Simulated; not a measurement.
Results of a calculation; reference values are marked as such.
All-electron atom: Es4+ in [Rn] 5f8 7s1 (not the ground configuration).

Code: a radial shooting solver on a logarithmic mesh with Libxc functionals. Model: Dirac Kohn-Sham, SOGGA, spin-unpolarised, spherical densities, finite nucleus; open shells fill j = l - 1/2 first; Fermi nuclear charge, rms radius 5.85 fm (estimated from 0.836 A^(1/3) + 0.57 fm).

Energy parts (eV):
part                       energy
total                  -924021.66
kinetic                1180831.87
electron-nucleus      -2426078.98
Hartree                 335891.43
exchange-correlation    -14665.99

Orbitals (lengths in bohr, moments of r in powers of bohr; r(90%) holds 90 % of the orbital's charge):
orbital,occ.,eigenvalue (eV),<1/r>,r(90%),<r^2>,<r>
1s1/2,2,-138599.0,140.5,0.0228,0.0002117,0.01221
2s1/2,2,-26680.73,36.17,0.0802,0.003077,0.05033
2p1/2,2,-25836.26,36.23,0.0689,0.002078,0.04025
2p3/2,4,-20290.35,24.82,0.0838,0.003234,0.05149
3s1/2,2,-6930.860,13.04,0.195,0.01997,0.1315
3p1/2,2,-6535.760,12.97,0.187,0.01777,0.1229
3p3/2,4,-5233.627,9.938,0.214,0.02380,0.1430
3d3/2,4,-4608.570,9.844,0.191,0.01768,0.1227
3d5/2,6,-4356.346,9.283,0.198,0.01927,0.1285
4s1/2,2,-1879.188,5.597,0.407,0.09121,0.2840
4p1/2,2,-1695.271,5.494,0.407,0.08999,0.2809
4p3/2,4,-1343.250,4.454,0.461,0.1159,0.3194
4d3/2,4,-1051.686,4.282,0.463,0.1131,0.3133
4d5/2,6,-988.8195,4.084,0.479,0.1210,0.3244
4f5/2,6,-604.5979,3.844,0.473,0.1100,0.3075
4f7/2,8,-587.2438,3.770,0.480,0.1137,0.3128
5s1/2,2,-472.7196,2.540,0.815,0.3737,0.5780
5p1/2,2,-396.9409,2.431,0.846,0.3983,0.5954
5p3/2,4,-306.0767,2.035,0.959,0.5121,0.6755
5d3/2,4,-194.5473,1.821,1.07,0.6173,0.7376
5d5/2,6,-180.9283,1.743,1.11,0.6628,0.7644
5f5/2,6,-57.9284,1.290,1.57,1.217,1.015
5f7/2,2,-55.8099,1.260,1.61,1.274,1.038
6s1/2,2,-108.0037,1.095,1.74,1.700,1.235
6p1/2,2,-84.0801,0.9916,1.92,2.032,1.348
6p3/2,4,-67.4083,0.8328,2.22,2.705,1.556
6d3/2,0,-39.1179,0.6351,2.91,4.515,2.002
6d5/2,0,-37.5035,0.6094,3.02,4.861,2.078
7s1/2,1,-35.7348,0.4793,3.77,8.001,2.688
7p1/2,0,-29.2353,0.4244,4.25,10.13,3.024
7p3/2,0,-25.8196,0.3765,4.72,12.65,3.381

The highest occupied level is 7s1/2 at -35.735 eV. The configuration is held as typed, so some empty levels lie below it. The electron density at the nucleus is 1.119e+07 e/bohr^3. Summed over all electrons, <r^2> = 50.13 bohr^2, which gives a Langevin (diamagnetic) susceptibility term of -39.7 x 10^-6 cm^3/mol. The density falls to 0.001 e/bohr^3 at r = 3.80 bohr.

The calculation behind this needed 0.2 s on one thread (processor not recorded).
